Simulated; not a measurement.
Consider the ligand exchange at a Ge–N bond: `C[O][GeH]([NH2])[Cl]` + CH₃OH → `C[O][GeH]([Cl])[O]C` + NH₃.

Program: an electronic-structure code. Geometries: PBE0-D4/def2-TZVP. ΔE: electronic, gas phase. CBS: MP2 limit from def2 TZ/QZ plus the TZ coupled-cluster correction, frozen cores. This one scheme is used for every species. DFT in def2-TZVPP. B3LYP here is the variant with VWN-RPA as its local correlation; programs differ in this. For Ge outer-core shells are correlated without core-valence functions, which leaves a few kJ/mol of doubt a bond. Scalar relativity is left out up to krypton. One conformer a species, not always the lowest.

(1) Is it downhill or uphill in electronic energy at CCSD(T)/CBS, and by how much? (An estimate is asked.)

(2) What do these levels give: PBE-D4, r2SCAN-D4, PBE0-D4, B3LYP-D4, ωB97X-V, ωB97M-V, r2SCAN, PBE0, B3LYP, SCS-MP2/def2-QZVPP, HF/CBS(def2), CCSD/CBS(def2)? (Estimate.)

Largest T1 diagnostic among the species: 0.011.

Answers

(1) Computed: Downhill: ΔE = -30.7 kJ/mol.

(2) Computed: PBE-D4 -29.4, r2SCAN-D4 -32.5, PBE0-D4 -27.3, B3LYP-D4 -32.9, ωB97X-V -31.1, ωB97M-V -30.3, r2SCAN -31.5, PBE0 -24.6, B3LYP -28.4, SCS-MP2/def2-QZVPP -31.8, HF/CBS(def2) -29.1, CCSD/CBS(def2) -29.2 kJ/mol.

The D4 term adds −4.6 kJ/mol with B3LYP and −2.7 kJ/mol with PBE0; it sums over pairs of atoms, weighted by their polarisabilities, and B3LYP, whose exchange is more repulsive, gets the larger term. In def2-TZVPP, CCSD(T) changes the Hartree–Fock value by −3.2 kJ/mol (the triples alone add −1.5 kJ/mol) and MP2 changes it by −3.9 kJ/mol.

Wall times of runs on species here (4 to 13 atoms): PBE-D4/def2-TZVPP single point (4 runs), 1.1 to 6.5 s each on 2 threads, plus one NVIDIA H100 GPU for one of the runs; CCSD(T)/def2-QZVPP single point (2 runs), 10 to 87 s each on 2 threads. The processor was AMD EPYC 7R13 (where recorded). Some hosts and some GPUs were shared, so the times are rough. The program was a development build.
